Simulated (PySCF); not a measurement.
Order these species by their calculated properties.

All species are isolated and taken at one optimised geometry, non-relativistic unless stated. Electronic properties by PySCF.

Dipoles, sizes and rotational constants follow the conformer. The torsions of the flexible species, by atom-mapped SMILES:
- `[CH2:1]=[CH:2][P:3]([CH2:4][O:5][CH3:6])[CH:7]([CH3:8])[CH3:9]`: C1–C2–P3–C4 -142°, C2–P3–C4–O5 -55°, P3–C4–O5–C6 180°, C2–P3–C7–C8 166°
- `[CH3:1][C@@H:2]1[CH2:3][P@:4]1(=[O:5])[C:6]([CH3:7])([CH3:8])[CH3:9]`: C3–P4–C6–C7 -150°
- `[CH3:1][C:2]([CH3:3])([CH3:4])[C@@H:5]1[CH2:6][P@:7]1([CH3:8])=[O:9]`: C1–C2–C5–C6 32°
- `[CH3:1][CH2:2][P:3]([CH3:4])[CH2:5][O:6][CH3:7]`: C1–C2–P3–C4 -78°, C2–P3–C5–O6 50°, P3–C5–O6–C7 179°
- `[CH3:1][CH2:2][CH2:3][P@:4]([CH3:5])(=[O:6])[CH:7]1[CH2:8][CH2:9]1`: C1–C2–C3–P4 67°, C2–C3–P4–C5 60°, C3–P4–C7–C8 157°
- `[CH3:1]/[CH:2]=[CH:3]\[P@@H:4](=[O:5])[CH2:6][CH2:7][CH2:8][CH3:9]`: C2–C3–P4–O5 167°, C3–P4–C6–C7 -169°, P4–C6–C7–C8 -61°, C6–C7–C8–C9 -65°
- `[CH3:1][C:2]([CH3:3])([CH3:4])[P@H:5](=[O:6])[CH:7]1[CH2:8][CH2:9]1`: C1–C2–P5–O6 -57°, C2–P5–C7–C8 -83°
- `[CH3:1][C:2](=[O:3])[P:4]([CH3:5])[C:6]([CH3:7])([CH3:8])[CH3:9]`: C1–C2–P4–C5 -47°, C2–P4–C6–C7 168°
- `[CH3:1][CH:2]([CH3:3])[P@:4]1(=[O:5])[CH2:6][C@@H:7]([CH3:8])[CH2:9]1`: C1–C2–P4–O5 -60°

The conformers of `C=C[P@H+]1CC=C([SiH3])C1` and `FC(F)(F)[C@H]1CO[C@@H](F)OC1` aren't listed.

Task: Rank by smallest rotational constant, highest first (GFN2-xTB).
A. `C=CP(COC)C(C)C`
B. `NC#[O+]`
C. `C/C=C\[P@@H](=O)CCCC`
D. `CCP(C)COC`
E. `C[C@@H]1C[P@]1(=O)C(C)(C)C`
F. `CC(C)(C)[C@@H]1C[P@]1(C)=O`
G. `CCC[P@](C)(=O)C1CC1`

Result: B (10.176 GHz), D (1.094 GHz), E (0.965 GHz), F (0.890 GHz), G (0.819 GHz), A (0.750 GHz), C (0.671 GHz).

Task: Rank by HOMO energy, highest first (PBE0/pcSseg-1 at GFN2-xTB geometries).
A. `CCC[P@](C)(=O)C1CC1`
B. `CC(C)(C)[C@@H]1C[P@]1(C)=O`
C. `FC(F)(F)[C@H]1CO[C@@H](F)OC1`
D. `C=C[P@H+]1CC=C([SiH3])C1`

Result: B (-6.85 eV), A (-7.37 eV), C (-8.67 eV), D (-11.64 eV).

Task: By how much do the two ends of that ranking differ?

Result: By 4.79 eV, between `CC(C)(C)[C@@H]1C[P@]1(C)=O` and `C=C[P@H+]1CC=C([SiH3])C1`.

Task: Rank by dipole moment, highest first (PBE0/pcSseg-1 at GFN2-xTB geometries).
A. `CCC[P@](C)(=O)C1CC1`
B. `C/C=C\[P@@H](=O)CCCC`
C. `CC(=O)P(C)C(C)(C)C`
D. `CC(C)(C)[P@H](=O)C1CC1`
E. `CCP(C)COC`

Result: B (4.57 D), D (3.99 D), A (3.72 D), C (2.66 D), E (1.60 D).

Task: By how much do the two ends of that ranking differ?

Result: By 2.97 D, between `C/C=C\[P@@H](=O)CCCC` and `CCP(C)COC`.

Task: Rank by HOMO–LUMO gap, highest first (PBE0/pcSseg-1 at GFN2-xTB geometries).
A. `CCC[P@](C)(=O)C1CC1`
B. `CC(C)[P@]1(=O)C[C@@H](C)C1`
C. `NC#[O+]`
D. `CCP(C)COC`
E. `C=CP(COC)C(C)C`

Result: C (8.80 eV), A (8.33 eV), B (8.12 eV), D (7.79 eV), E (6.64 eV).

Task: Give the two extremes of that set in kcal/mol.

Result: `C=CP(COC)C(C)C`: 153 kcal/mol; `NC#[O+]`: 203 kcal/mol.

Cost: 12 timed runs behind this (PBE0/pcSseg-1 NMR shielding; inputs of 5 to 24 atoms) took 2.6 s to 2.9 min of wall time each (median 82 s), on one thread of various Arm Neoverse and Intel Xeon processors (where recorded). Some hosts were shared with other jobs.
